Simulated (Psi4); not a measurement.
Intended: C3H8NO (SMILES CN(C)C=[OH+]), charge +1, singlet, at a GFN2-xTB geometry, CCSD/STO-3G (Psi4).

The Psi4 input:
```
memory 20 MB

molecule {
1 1
C    -0.73167972   -1.14649548    0.58147152
N    -0.32749045    0.16294619    0.12467996
C    -1.27175011    1.22630015    0.36089755
C     0.80219514    0.36526470   -0.45731035
O     1.63846582   -0.60936410   -0.66156684
H    -0.93219996   -1.11495839    1.65241951
H     0.04658152   -1.87864371    0.38168376
H    -1.64787047   -1.44599768    0.07212058
H    -0.90275906    2.17745703   -0.01518407
H    -1.46261890    1.31766064    1.43103265
H    -2.21775428    0.99337170   -0.12983891
H     1.04430255    1.37695391   -0.77701860
H     2.46443317   -0.36197009   -1.10579244
}

set {
  basis sto-3g
}

energy('ccsd')
print_variables()
```

The log (banner, timings and long lists left out):

```
Traceback (most recent call last):
  File "psi4", line 357, in <module>
  File "site-packages/psi4/driver/inputparser.py", line 702, in process_input
  File "__init__.py", line 208, in sub
  File "site-packages/psi4/driver/inputparser.py", line 258, in process_memory_command
  File "site-packages/psi4/driver/p4util/util.py", line 215, in set_memory
psi4.driver.p4util.exceptions.ValidationError: set_memory(): Requested 19.1 MiB (20.0 MB); minimum 250 MiB (263 MB). Please, sir, I want some more.
```

Q: Find the mistake and give the fix.

A: The memory is far too small. The program stops before any SCF cycle: `psi4.driver.p4util.exceptions.ValidationError: set_memory(): Requested 19.1 MiB (20.0 MB); minimum 250 MiB (263 MB). Please, sir, I want some more.`. Mend: memory 2 GB.
```diff
-memory 20 MB
+memory 2 GB
```
The mended run converges to -244.60593 Eh.
